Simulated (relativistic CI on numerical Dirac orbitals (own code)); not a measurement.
Bh⁷⁵⁺: sensitivity of the levels to the model

Base calculation: Dirac-Coulomb-Breit CI, KLI orbitals optimised for each configuration, QED by a radiative potential, unscaled Slater integrals.

Configuration list (outside the closed core [Ar] 3d10): 4s2.4p2, 4s2.4p.4d, 4s.4p3, 4s2.4d2, 4s2.4p.4f, 4p4, 4s.4p2.4d, 4s2.4f2, 4s.4p2.4f, 4p2.4d2, 4s2.4d.4f, 4s.4p.4d2, 4p3.4d, 4p2.4f2, 4s.4p.4d.4f, 4p3.4f. Levels of other configurations are missing.

Variants: (1) only the first 3 configurations. Shifts of the energy above 4s2.4p2 3P_0, in eV, for the lowest level and the first level of each name with at least 55 % of one term (blank where a level changes its place among those of its configuration and J or its character, or is not in the variant):

```
          Level     Base   Δ(1)
   4s2.4p2 3P_0     0.00   0.00
   4s2.4p2 3P_1   721.29  +0.34
   4s2.4p2 1D_2   728.05  +0.78
4s2.4p.4d 3F°_2   996.14  -0.24
 4s2.4p.4f 3G_3  1440.08       
   4s2.4p2 1S_0  1470.82  +3.20
   4s.4p3 3P°_0  1653.97  +0.36
   4s.4p3 1D°_2  1670.69  +0.28
4s2.4p.4d 3P°_0  1750.14  +1.80
4s2.4p.4d 3F°_4  1863.73  +1.06
       4p4 3P_2  1863.79       
4s2.4p.4d 3D°_3  1893.17  +2.33
4s2.4p.4d 1P°_1  1899.19  +2.47
 4s.4p2.4d 5D_0  1899.34
```

At this charge energies of transitions that change n are usually good to better than 1 %, and those within a shell (Δn = 0) to a few per cent.

Ionisation energy from the two ground configurations alone: base 6648.32 eV. The NIST ASD value (theoretical) is 6650 eV.

LS names give the leading component of a level, which can be under half, so a name can repeat, a term be missing and a line seem to break the LS rules.

Of two timed runs behind this, the shorter took 0.19 s of wall time and the longer 1.5 s, on one thread (processor not recorded).
